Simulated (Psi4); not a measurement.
F4V (SMILES [F][V+]([F])([F])[F]), charge +1, singlet, geometry from GFN2-xTB (such geometries of metal compounds can be far from the true shape) (the multiplicity is a formal guess).

The Psi4 input:
```
memory 2 GB

molecule {
1 1
V    -0.00000000   -0.00000000   -0.00000000
F     1.05787016    0.73619422   -0.92212232
F     0.75522470   -0.97142821    0.99867095
F    -0.99429019   -0.84029363   -0.90370040
F    -0.81880467    1.07552761    0.82715177
}

set {
  basis def2-svpd
  scf_type pk
  puream true
  d_convergence 1e-8
  dft_radial_points 99
  dft_spherical_points 590
}

energy('r2scan')
print_variables()
```

### Question
Give the number of basis functions at the level R2SCAN/def2-SVPD run with Psi4 1.11.

### Answer
126

### Question
Work out the nuclear repulsion energy of this geometry, which depends on neither the functional nor the basis.

### Answer
375.8668 Eh
